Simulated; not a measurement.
The numbers below are computed, except where a source is named.
Species: Fl I. Configuration: [Rn] 5f14 6d10 7s2 7p2 (a chosen configuration; the ground configuration is not known).

Level of theory: scalar-relativistic Kohn-Sham, PBEsol, spin-polarised, spherical densities, point nucleus; open shells are filled with parallel spins first (spin-orbit coupling, left out, can overturn this in heavy ions) (a radial shooting solver on a logarithmic mesh with Libxc functionals).

Energy parts (Ry):
part                        energy
total                  -98849.4249
kinetic                136396.5781
electron-nucleus      -268680.9592
Hartree                 34832.1258
exchange-correlation    -1397.1695

Orbitals (lengths in bohr, moments of r in powers of bohr):
\begin{tabular}{lrrrr}
orbital & occ. & eigenvalue (Ry) & <r> & <r^2> \\ \hline
1s up & 1 & -14982.73 & 0.009357 & 0.0001292 \\
1s down & 1 & -14982.73 & 0.009357 & 0.0001292 \\
2s up & 1 & -3080.551 & 0.03943 & 0.001878 \\
2s down & 1 & -3080.551 & 0.03943 & 0.001878 \\
2p up & 3 & -2257.697 & 0.04060 & 0.002036 \\
2p down & 3 & -2257.696 & 0.04060 & 0.002036 \\
3s up & 1 & -828.6190 & 0.1035 & 0.01233 \\
3s down & 1 & -828.6186 & 0.1035 & 0.01233 \\
3p up & 3 & -610.3180 & 0.1145 & 0.01527 \\
3p down & 3 & -610.3176 & 0.1145 & 0.01527 \\
3d up & 5 & -487.8053 & 0.1060 & 0.01310 \\
3d down & 5 & -487.8050 & 0.1060 & 0.01310 \\
4s up & 1 & -238.9203 & 0.2209 & 0.05513 \\
4s down & 1 & -238.9198 & 0.2209 & 0.05513 \\
4p up & 3 & -168.6106 & 0.2512 & 0.07164 \\
4p down & 3 & -168.6100 & 0.2512 & 0.07164 \\
4d up & 5 & -122.0539 & 0.2596 & 0.07738 \\
4d down & 5 & -122.0534 & 0.2596 & 0.07738 \\
4f up & 7 & -79.47681 & 0.2459 & 0.06960 \\
4f down & 7 & -79.47628 & 0.2459 & 0.06960 \\
5s up & 1 & -63.26819 & 0.4346 & 0.2112 \\
5s down & 1 & -63.26722 & 0.4346 & 0.2112 \\
5p up & 3 & -39.81597 & 0.5084 & 0.2899 \\
5p down & 3 & -39.81505 & 0.5084 & 0.2899 \\
5d up & 5 & -22.74139 & 0.5721 & 0.3704 \\
5d down & 5 & -22.74015 & 0.5721 & 0.3704 \\
6s up & 1 & -12.11943 & 0.8771 & 0.8562 \\
6s down & 1 & -12.11687 & 0.8771 & 0.8563 \\
5f up & 7 & -7.20689 & 0.6729 & 0.5245 \\
5f down & 7 & -7.20521 & 0.6729 & 0.5245 \\
6p up & 3 & -5.68244 & 1.106 & 1.368 \\
6p down & 3 & -5.68061 & 1.105 & 1.366 \\
6d up & 5 & -1.25451 & 1.554 & 2.784 \\
6d down & 5 & -1.23854 & 1.538 & 2.718 \\
7s up & 1 & -1.18029 & 2.163 & 5.271 \\
7s down & 1 & -1.12843 & 2.130 & 5.111 \\
7p up & 2 & -0.26805 & 3.539 & 14.47 \\
7p down & 0 & -0.17623 & 3.543 & 14.61 \\
\end{tabular}

The highest occupied level is 7p up at -3.647 eV. Summed over all electrons, <r^2> = 92.51 bohr^2, which gives a Langevin (diamagnetic) susceptibility term of -73.3 x 10^-6 cm^3/mol.

Cost: the run behind this took 0.57 s (wall time) on one thread (processor not recorded).
